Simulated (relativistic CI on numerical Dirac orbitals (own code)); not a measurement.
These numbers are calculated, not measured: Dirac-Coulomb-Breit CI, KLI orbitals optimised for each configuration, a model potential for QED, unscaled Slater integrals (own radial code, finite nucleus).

The strongest absorption lines from the ground level of an ion, among the configurations computed and to levels below about 32400 eV (vacuum wavelength in nm, gf): 0.04801 (0.82), 0.04802 (1.4), 0.04804 (1.8), 0.04883 (0.69), 0.05130 (0.66), 0.06453 (4), 0.06460 (1.3), 0.15760 (0.66).

**Question.** Which ion is it?
A. Lr⁹³⁺
B. Lr⁹⁷⁺
C. Lr⁹⁵⁺
D. Rg¹⁰³⁺

**Answer.** C. Lr⁹⁵⁺ has 8 electrons and the ground level 2s²2p⁴ ³P2; the strongest line goes to 2s²2p³3d ³D°3. The pattern of lines fixes the number of electrons, and along that sequence the line energies rise steadily with the charge (about as its square where n changes within one kind of shell, about linearly where n is kept but much faster in heavy ions where fine structure, which grows about as Z⁴, sets the gap, and irregularly where shells cross), which fixes Z. Configurations outside the model, such as inner-shell arrays, can give stronger lines. At this charge energies of transitions that change n are usually good to better than 1 %, and those within a shell (Δn = 0) to a few per cent.

LS names give the leading component of a level, which can be under half, so a name can repeat, a term be missing and a line seem to break the LS rules.

Cost: the calculation behind this needed 2 s of wall time on one thread (processor not recorded).
